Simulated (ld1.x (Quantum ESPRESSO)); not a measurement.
Pseudopotential generation for nickel (Ni): ultrasoft, PBEsol, scalar-relativistic.

- Element: Ni
- Generator: ld1.x (Quantum ESPRESSO) 7.5
- Type: ultrasoft
- Functional: PBEsol
- Relativity: scalar-relativistic
- Frozen core: [Ne]
- Valence charge: 18
- Reference configuration: 3s2 3p6 3d8 4s2 4p0
- Partial waves: 3s (bound): rcut 1.15, rcutus 1.25 bohr; 4s (bound): rcut 1.15, rcutus 1.25 bohr; 3p (bound): rcut 1.10, rcutus 1.20 bohr; 4p (bound, empty): rcut 1.10, rcutus 1.20 bohr; 3d (bound): rcut 0.60, rcutus 0.80 bohr; 3d channel at 0.15 Ry: rcut 0.60, rcutus 0.80 bohr; 4f channel at 0.15 Ry: rcut 0.90, rcutus 1.20 bohr; 4f channel at 1.7 Ry: rcut 0.90, rcutus 1.20 bohr
- Local potential: all-electron potential smoothed inside 0.65 bohr (lloc = -2)
- Core correction: none
- Augmentation charge: PSQ, radius 0.55 bohr

All-electron outer shells of the reference configuration (PBEsol, scalar-relativistic, ld1.x):

```
shell  level (eV)  outermost node (bohr)  outermost maximum (bohr)
   2s     -980.86                   0.07                      0.21
   2p     -844.17                      –                      0.16
   3s     -110.78                   0.30                      0.64
   3p      -71.25                   0.27                      0.65
   3d       -8.90                      –                      0.63
   4s       -5.66                   0.92                      2.24
   4p       -1.19                   1.00                      3.14
```

Question: Does this generation succeed?

Answer: No. ld1.x (Quantum ESPRESSO) 7.5 stopped with "find_q: too many iterations": no Bessel wave vectors were found that match the logarithmic derivative at the chosen radius.

Time and hardware: the run behind this lasted 0.14 s of wall time on one thread (processor not recorded).
